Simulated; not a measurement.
Total energies of Co(GeH3)(CO)4 (C4H3CoGeO4) from the program at PBE0-D4/def2-SVP, gas phase (1 Eh = 27.2114 eV = 2625.5 kJ/mol). The reference geometry is relaxed at r2SCAN-D4/def2-SVP.

```tsv
state	geometry	energy (Eh)
charge 0 singlet	reference	-3913.20078
charge 1 doublet	reference	-3912.87886
charge 0 triplet	relaxed at r2SCAN-D4/def2-SVP	-3913.13731
free Co atom (quartet)	–	-1382.29156
free Ge atom (triplet)	–	-2076.39507
free H atom (doublet)	–	-0.50029
free C atom (triplet)	–	-37.76066
free O atom (triplet)	–	-74.92490
```

Q: Work out the vertical ionisation energy to the doublet.

A: E(charge 1 doublet) − E(charge 0 singlet) = -3912.87886 − (-3913.20078) = 0.32192 Eh = 8.76 eV. For comparison, −ε of the highest occupied level is 7.61 eV at this level, 1.15 eV less.

Q: Which of the charge 0 states is lowest, and how far above it are the others?

A: The singlet. triplet: -3913.13731 − (-3913.20078) = 0.06347 Eh = 166.6 kJ/mol.

Q: What is the binding energy per atom against free atoms?

A: Atoms: 1 × (-1382.29156) + 1 × (-2076.39507) + 3 × (-0.50029) + 4 × (-37.76066) + 4 × (-74.92490) = -3910.92974 Eh. Binding: -3910.92974 − (-3913.20078) = 2.27104 Eh = 61.80 eV, or 4.75 eV for each of 13 atoms (no zero-point energy, no counterpoise term).

Time and hardware: 3 timed runs behind this (PBE0-D4/def2-SVP single point; inputs of 13 atoms) needed 4.6 to 46 s of wall time each, on 4 threads of AMD EPYC 7R43. Launch command: `dft run in.yaml --threads 4 --pin off --events-out ev --progress --plain --max-ram 4787MiB`. The hosts were shared, so the times are rough. The program was a development build.
